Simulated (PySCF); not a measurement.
# Spinor energies of Th⁸¹⁺ (thorium, charge +81)

Start: [He] 2s2 2p5; 2p1/2 filled at m_j = -1/2, +1/2; 2p3/2 filled at m_j = -1/2, +1/2, +3/2. Calculated with PySCF 2.14 in an even-tempered Gaussian basis (16 s from 76 bohr⁻², ratio 2.4; 13 p from 99 bohr⁻², ratio 2.4; 5 d from 330 bohr⁻², ratio 2.6; 4 f from 500 bohr⁻², ratio 2.6): generalised Hartree-Fock with the X2C-1e Hamiltonian and a Gaussian nucleus; one run each with spin-orbit coupling (SO) switched off, then screened by Boettger's factors.

```json
{"spinor shell": "1s1/2", "electrons": "2", "ε, spin-free (eV)": "-119145.3", "ε, screened SO (eV)": "-119066.6", "weight of nominal j (screened SO)": "1.000", "rms radius, screened SO (bohr)": "0.0158"}
{"spinor shell": "2s1/2", "electrons": "2", "ε, spin-free (eV)": "-28709.5", "ε, screened SO (eV)": "-28687.4", "weight of nominal j (screened SO)": "1.000", "rms radius, screened SO (bohr)": "0.0627"}
{"spinor shell": "2p1/2", "electrons": "2", "ε, spin-free (eV)": "-25476.7", "ε, screened SO (eV)": "-28095.1", "weight of nominal j (screened SO)": "1.000", "rms radius, screened SO (bohr)": "0.0525"}
{"spinor shell": "2p3/2", "electrons": "3", "ε, spin-free (eV)": "-25476.7", "ε, screened SO (eV)": "-24524.6", "weight of nominal j (screened SO)": "1.000", "rms radius, screened SO (bohr)": "0.0612"}
```

```tsv
quantity	spin-free	screened SO
E (hartree)	-16270.79255	-16361.38896
M_J	3/2	3/2
⟨J²⟩	3.750	3.750
⟨L²⟩	2.000	2.064
⟨S²⟩	0.750	0.814
```

Each row is a mean over spinors that exchange with the open shell spreads, by up to 83.774 eV (2s1/2).

Breit and QED terms are absent; they matter most for the inner s and p1/2 levels.

Densities and radii are taken from the X2C orbitals without a picture-change correction, which distorts them close to the nucleus.

Without spin-orbit coupling the j labels of p, d and f shells carry no meaning; the spin-free column gives the mean over the occupied spinors of each nl shell.
